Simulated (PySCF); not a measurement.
C$_{5}$H$_{5}$Tl (SMILES [Tl+].c1cc[cH-]c1), singlet, geometry from GFN2-xTB (such geometries of metal compounds can be far from the true shape) (core potentials on Tl). Base run: DF-HF/def2-SVP (PySCF).

Input for PySCF:
```python
from pyscf import gto, scf

mol = gto.M(
    atom='''
Tl    0.50146361    0.04908162   -0.51174752
C    -0.66371181   -1.14674231    1.54258766
C    -1.67374991   -1.00646535    0.56630088
C    -1.95425989    0.36972106    0.42341775
C    -1.11758649    1.07997407    1.31139789
C    -0.31998391    0.14274817    2.00308293
H    -0.33825437   -2.07553748    1.97883389
H    -2.24523331   -1.81069084    0.13557836
H    -2.77484365    0.78758589   -0.13418882
H    -1.19518189    2.12856257    1.54234143
H     0.31071309    0.35905501    2.84826128
''',
    basis='def2-svp',
    ecp={'Tl': 'def2-svp'},
    verbose=4,
)

mf = scf.RHF(mol)
mf = mf.density_fit(auxbasis='def2-universal-jkfit')
mf.kernel()
mf.analyze()
```

The base run was repeated with changes; each row names its change, and settings that it needs were set with it.

```csv
change,basis functions,E (Eh),HOMO (eV),HOMO-LUMO gap (eV),dipole (D)
base,121,-363.61707,-8.29,10.28,1.01
basis = LANL2DZ,73,-242.32405,-8.24,10.08,2.08
basis = def2-SV(P),[?],[?],[?],[?],1.05
basis = def2-SVPD,172,-363.62384,-8.28,9.71,1.05
basis = def2-TZVP,235,-363.82937,-8.22,9.76,1.01
```

**Question.** Fill in the missing entries.

**Answer.** 
- basis = def2-SV(P), basis functions: 106
- basis = def2-SV(P), E (Eh): -363.60212
- basis = def2-SV(P), HOMO (eV): -8.31
- basis = def2-SV(P), HOMO-LUMO gap (eV): 10.29

Totals compare only among sets that treat the same electrons; sets with core potentials leave the core out.
